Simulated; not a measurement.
## A barrier at the coupled-cluster level

Start structure (CH$_{8}$AlNO, closed shell), relaxed at PBE0-D4/def2-TZVP:

Al1  (-1.132, -0.715, 0.462)
O2  (-0.124, -1.568, 1.591)
H3  (-1.318, -1.352, -0.997)
H4  (-2.349, 0.143, 1.060)
H5  (1.020, 0.343, 0.841)
N6  (0.322, 0.678, 0.180)
C7  (0.892, 0.797, -1.169)
H8  (-0.391, -2.350, 2.069)
H9  (0.006, 1.582, 0.517)
H10  (0.118, 1.134, -1.857)
H11  (1.224, -0.186, -1.498)
H12  (1.732, 1.495, -1.200)
(Å)

The step: AlH₃O ([OH][AlH2]) + CH₅N ([CH3][NH2]) → CH₆AlN ([CH3][NH][AlH2]) + H₂O (still joined by a long Al–O bond); bonds formed: O2–H5; dative contacts that become bonds: Al1–N6; bonds broken: H5–N6; bonds weakened to dative contacts: Al1–O2. Basis: def2-TZVPP and def2-QZVPP; cores frozen in the correlated methods. Extrapolation: Hartree–Fock as exp(−7.88 √X), correlation as X^−2.97. Energies below are by CCSD(T) at an estimated basis limit (MP2 extrapolated from triple and quadruple zeta, plus CCSD(T) − MP2 in triple zeta).

What are the electronic barrier and the energy of the step, from the start structure to the end structure? (To be estimated.)

Computed: Barrier 111.1 kJ/mol; step energy 103.0 kJ/mol (uphill); reverse barrier, their difference, 8.1 kJ/mol. Barrier and step energy count from the start structure, the reverse barrier from the end structure.

The saddle point: One imaginary mode of 435i cm⁻¹.
```tsv
pair	start (Å)	saddle (Å)	end (Å)
Al1–N6	2.03	1.89	1.84
O2–H5	2.35	1.09	0.99
Al1–O2	1.74	1.94	2.01
H5–N6	1.02	1.54	1.99
```

Zero-point energy (harmonic, PBE0-D4): ZPE is 249.2 kJ/mol at the start and 239.2 kJ/mol at the saddle, so the barrier goes from 111.1 to 101.1 kJ/mol.

No T1 diagnostic of these runs exceeds 0.011.

Labels in which every atom is bracketed show which atoms are joined, not bond orders.

For scale, one of the runs: CCSD(T)/def2-TZVPP, 247 basis functions, launched by `dft run in.yaml --threads 4 --pin off --events-out ev --progress --plain --max-ram 9574MiB`. The run took 2.6 min on 4 CPU threads of an Intel Xeon (shared host), with 5.1 GiB of host memory at its peak.
